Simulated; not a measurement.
Species: Ge2+. Configuration: [Ar] 3d10 4s2. Calculated with a radial shooting solver on a logarithmic mesh with Libxc functionals: scalar-relativistic Kohn-Sham, LB94 model potential, spin-unpolarised, spherical densities, finite nucleus; Fermi nuclear charge, rms radius 4.0742 fm.

Unscreened Slater integrals over Kohn-Sham orbitals (cm^-1). Empty in this configuration: 4p.

\begin{tabular}{lr}
integral & value \\ \hline
F0(4s,4s) & 105250 \\
F0(4s,3d) & 133460 \\
G2(4s,3d) & 13793 \\
F0(4s,3p) & 135060 \\
G1(4s,3p) & 9235.5 \\
F0(4s,3s) & 135480 \\
G0(4s,3s) & 6746.3 \\
F0(4s,4p) & 95742 \\
G1(4s,4p) & 63259 \\
F0(3d,3d) & 280290 \\
F2(3d,3d) & 130440 \\
F4(3d,3d) & 81285 \\
F0(3d,3p) & 291460 \\
F2(3d,3p) & 137940 \\
G1(3d,3p) & 169310 \\
G3(3d,3p) & 103300 \\
F0(3d,3s) & 295870 \\
G2(3d,3s) & 128580 \\
F0(3d,4p) & 114720 \\
F2(3d,4p) & 24760 \\
G1(3d,4p) & 9442.7 \\
G3(3d,4p) & 8305.0 \\
F0(3p,3p) & 305950 \\
F2(3p,3p) & 152730 \\
F0(3p,3s) & 310580 \\
G1(3p,3s) & 205350 \\
F0(3p,4p) & 115800 \\
F2(3p,4p) & 22042 \\
G0(3p,4p) & 5627.9 \\
G2(3p,4p) & 6463.2 \\
F0(3s,3s) & 315670 \\
F0(3s,4p) & 116080 \\
G1(3s,4p) & 6302.2 \\
F0(4p,4p) & 88673 \\
F2(4p,4p) & 46706 \\
\end{tabular}

The calculation behind this needed 1.8 s of wall time on one thread (processor not recorded).
